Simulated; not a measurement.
Isolated molecules relaxed with PBE0-D4/def2-TZVP; ΔE leaves out vibrations. CBS: MP2 limit from def2 TZ/QZ plus the TZ coupled-cluster correction, frozen cores. DFT in def2-TZVPP. B3LYP here is the variant with VWN-RPA as its local correlation; programs differ in this. For Ti outer-core shells are correlated without core-valence functions, which leaves a few kJ/mol of doubt a bond. Scalar relativity is left out up to krypton. Each species was taken in one conformer, which may not be the lowest.

Reaction (substitution at a C–C bond): `CC(C)(C)F` + `[OH][Ti]([OH])([F])[F]` → `C[O][Ti]([OH])([F])[F]` + `CC(C)F`

Problem. Is it downhill or uphill in electronic energy at CCSD(T)/CBS, and by how much? (Estimate.)

Solution. The program gave: Uphill: ΔE = +57.1 kJ/mol.

Problem. What do these levels give: PBE0-D4, ωB97M-V, PBE0, B3LYP, SCS-MP2/def2-TZVPP, HF/def2-QZVPP? (Estimate.)

Solution. Computed: PBE0-D4 52.5, ωB97M-V 58.2, PBE0 50.0, B3LYP 40.9, SCS-MP2/def2-TZVPP 52.9, HF/def2-QZVPP 41.0 kJ/mol.

Largest T1 diagnostic among the species: 0.023, so the coupled-cluster value is less sure than usual.

The D4 term adds +4.8 kJ/mol with B3LYP and +2.4 kJ/mol with PBE0; it sums over pairs of atoms, weighted by their polarisabilities, and B3LYP, whose exchange is more repulsive, gets the larger term. From PBE to PBE0 (25 % exact exchange), in def2-TZVPP and without D4, ΔE moves by +3.8 kJ/mol.

Wall-clock times of runs on species here (7 to 14 atoms): PBE0-D4/def2-TZVPP single point (4 runs), 1.9 to 3.6 s each on 2 to 4 threads, plus one NVIDIA H100 GPU for one of the runs; PBE0-D4/def2-TZVP vibrational analysis (3 runs), 31 s to 2.7 min each on 2 to 4 threads, plus one NVIDIA H100 GPU for one of the runs. They ran on AMD EPYC 7B13 or AMD EPYC 7R13 (where recorded). Some hosts and some GPUs were shared with other jobs. The program was a development build.
